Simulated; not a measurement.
Species: the nickel ion Ni3+. Configuration: [Ar] 3d7 (the NIST ground configuration). Calculated with a radial shooting solver on a logarithmic mesh with Libxc functionals: scalar-relativistic Kohn-Sham, PBE, spin-polarised, spherical densities, finite nucleus; open shells are filled with parallel spins first; Fermi nuclear charge, rms radius 3.7757 fm.

Normalised radial functions P(r) = r R(r), r in bohr:

r           3p up  3p down
0.003256   0.0029   0.0029
0.00414    0.0045   0.0045
0.005263   0.0070   0.0070
0.00669    0.0110   0.0109
0.008505   0.0171   0.0170
0.01081    0.0264   0.0262
0.01374    0.0406   0.0403
0.01747    0.0617   0.0613
0.02221    0.0927   0.0921
0.02824    0.1368   0.1359
0.0359     0.1975   0.1962
0.04563    0.2771   0.2754
0.05801    0.3749   0.3725
0.07375    0.4832   0.4801
0.093      0.5812   0.5774
0.1182     0.6451   0.6407
0.1503     0.6276   0.6230
0.1911     0.4830   0.4788
0.2429     0.1857   0.1827
0.3088    -0.2412  -0.2418
0.3925    -0.7090  -0.7065
0.499     -1.0814  -1.0768
0.6344    -1.2322  -1.2284
0.8064    -1.1250  -1.1240
1.025     -0.8372  -0.8397
1.303     -0.5041  -0.5093
1.657     -0.2390  -0.2447
2.106     -0.0852  -0.0891
2.677     -0.0214  -0.0229
3.404     -0.0034  -0.0038

3p up: eigenvalue -112.22 eV, 1 radial node at r = 0.271 bohr, <r> = 0.768 bohr, 90 % of the charge inside 1.18 bohr. 3p down: eigenvalue -108.61 eV, 1 radial node at r = 0.271 bohr, <r> = 0.772 bohr, 90 % of the charge inside 1.19 bohr.

Run time: the run behind this took 0.19 s of wall time on one thread (processor not recorded).
